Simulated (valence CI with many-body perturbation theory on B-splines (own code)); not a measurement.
## Forbidden lines of Lr LXXII

Method: configuration interaction combined with many-body perturbation theory (CI+MBPT): four valence electrons over a frozen Dirac-Fock core [Ar] 3d10, radial functions for each j: 11 s, 11 p, 9 d, 7 f, 5 g, 2 h, 1 i, with the one-electron correlation potential Σ1 (screened to all orders), the two-electron term Σ2, the three-electron term Σ3, Breit, model QED; selected single and double excitations, second order for the rest (own B-spline code, finite nucleus).

The last digits are not significant, and no measured levels were compared; by estimate large intervals hold to a few tenths of a per cent, small ones and those within an open d or f shell to about a per cent.

Lines 1 to 14 of 14 in falling wavelength, among levels below 14524 × 10³ cm⁻¹, chosen from the decays that carry over 1 % of a level's rate. Wavelengths and rates use the calculated energies. Electric multipoles are in the length gauge, E1 and E2 with the static RPA response of the core. S is in atomic units (e²a₀⁴ for E2 and M2, e²a₀⁶ for E3), for M1 in squared Bohr magnetons. Weak lines are less certain than strong ones. Lines between different terms over intervals too small for the method are left out, as are lines whose strength nearly cancels.

Levels are named by their leading jj configuration (3d3/2^4 stands for four electrons in 3d with j = 3/2), which in mixed levels can hold well under half, so a name can repeat and another be missing. Letters in brackets count levels of one name in rising energy.

```csv
λ vac (Å),Upper,Lower,Type,A (s⁻¹),S (a.u.)
22.60,(4s 4p1/2 4p3/2 4d5/2) J=4 [a],(4s 4p1/2^2 4d5/2) J=3,M1,8.66e+08,3.34e+00
21.77,(4s^2 4p3/2 4d5/2) J=4,(4s^2 4p1/2 4d5/2) J=3,M1,8.42e+08,2.90e+00
21.77,(4s^2 4p3/2 4d5/2) J=4,(4s^2 4p1/2 4d5/2) J=3,E2,7.41e+07,2.91e-03
21.69,(4s^2 4p3/2 4d5/2) J=4,(4s^2 4p1/2 4d5/2) J=2,E2,1.34e+08,5.18e-03
21.45,(4s^2 4p1/2 4p3/2) J=1,(4s^2 4p1/2^2) J=0,M1,1.10e+09,1.21e+00
21.26,(4s^2 4p3/2^2) J=2,(4s^2 4p1/2 4p3/2) J=2,M1,8.37e+08,1.49e+00
21.26,(4s^2 4p3/2^2) J=2,(4s^2 4p1/2 4p3/2) J=2,E2,3.23e+08,6.26e-03
21.22,(4s^2 4p1/2 4p3/2) J=2,(4s^2 4p1/2^2) J=0,E2,1.86e+08,3.57e-03
21.03,(4s^2 4p3/2^2) J=2,(4s^2 4p1/2 4p3/2) J=1,M1,8.43e+08,1.45e+00
20.74,(4s^2 4p3/2^2) J=0,(4s^2 4p1/2 4p3/2) J=2,E2,5.21e+08,1.78e-03
20.51,(4s^2 4p3/2^2) J=0,(4s^2 4p1/2 4p3/2) J=1,M1,1.80e+09,5.77e-01
12.16,(4s 4p1/2 4p3/2 4d3/2) J=4,(4s^2 4p1/2 4p3/2) J=2,E2,2.59e+09,5.54e-03
12.05,(4s 4p1/2^2 4d3/2) J=2,(4s^2 4p1/2^2) J=0,E2,3.03e+09,3.44e-03
9.901,(4s^2 4p1/2 4f5/2) J=2,(4s^2 4p1/2^2) J=0,E2,1.01e+10,4.30e-03
```

Timing: the run behind this needed 3.2 min (wall time) on one thread of Arm Neoverse V2. The host was shared, so the time is rough.
